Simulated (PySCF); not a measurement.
C5H4F2O3.
Atom-mapped SMILES: `[CH3:1][O:2][C:3]1=[C:4]([F:5])[O:6][CH:7]=[C:8]([F:9])[O:10]1` (hydrogens: H11, H12, H13 on C1; H14 on C7)

Structure optimised with GFN2-xTB, isolated species.

Problem. Give the optimised bond lengths and angles.

Solution. 
```json
{"bond": "C1–O2", "length (Å)": "1.423"}
{"bond": "O2–C3", "length (Å)": "1.339"}
{"bond": "C3=C4", "length (Å)": "1.334"}
{"bond": "C4–F5", "length (Å)": "1.335"}
{"bond": "C4–O6", "length (Å)": "1.379"}
{"bond": "O6–C7", "length (Å)": "1.380"}
{"bond": "C7=C8", "length (Å)": "1.323"}
{"bond": "C8–F9", "length (Å)": "1.330"}
{"bond": "C8–O10", "length (Å)": "1.371"}
{"bond": "C3–O10", "length (Å)": "1.403"}
{"bond": "C1–H11, C1–H12, C1–H13", "length (Å)": "1.090"}
{"bond": "C7–H14", "length (Å)": "1.074"}
```

Bonds in one row agree within 0.01 Å and their mean is given. A selection of angles:
```json
{"angle": "C1–O2–C3", "degrees": "116.5"}
{"angle": "O2–C3–C4", "degrees": "124.0"}
{"angle": "O2–C3–O10", "degrees": "116.5"}
{"angle": "C4–C3–O10", "degrees": "119.5"}
{"angle": "C3–C4–F5", "degrees": "123.0"}
{"angle": "C3–C4–O6", "degrees": "124.7"}
{"angle": "F5–C4–O6", "degrees": "111.9"}
{"angle": "C4–O6–C7", "degrees": "111.9"}
{"angle": "O6–C7–C8", "degrees": "120.8"}
{"angle": "C7–C8–F9", "degrees": "123.4"}
{"angle": "C7–C8–O10", "degrees": "124.8"}
{"angle": "F9–C8–O10", "degrees": "111.8"}
{"angle": "C3–O10–C8", "degrees": "111.1"}
```

Torsions: C1–O2–C3–C4 153° (antiperiplanar); O2–C3–C4–F5 -1° (synperiplanar); C3–C4–O6–C7 -16° (synperiplanar); C4–O6–C7–C8 19° (synperiplanar); O6–C7–C8–F9 -178° (antiperiplanar); C7–C8–O10–C3 -22° (synperiplanar); O2–C3–O10–C8 -154° (antiperiplanar). The mirror-image conformer, all signs reversed, is as good.

O2 (ether oxygen) is bent (angle 116.5°). The 6-membered ring C3–C4–O6–C7–C8–O10 has internal angles of 111.1° to 124.8° (sum 713°, against 720° for a flat polygon); it is puckered, 0.11 Å rms from its mean plane, widest ring torsion 25°. O10 (cyclic ether oxygen) is bent (angle 111.1°). The 6 C–O bonds span 1.339 Å (O2–C3, drawn single) to 1.423 Å (C1–O2, drawn single), a spread of 0.084 Å. Of the pairs four or more bonds apart, O10···H13 is among the closest relative to their van der Waals radii: 2.47 Å, 91 % of the sum of Bondi's values.

Point group: C1 (no symmetry element, even within 0.4 Å). GFN2-xTB frequencies: not computed here. One conformer, not necessarily the lowest.

Time and hardware: the B3LYP/pcJ-1 indirect spin-spin coupling run behind this (14 atoms in its input) took 2.3 min (wall time) on one thread (processor not recorded).
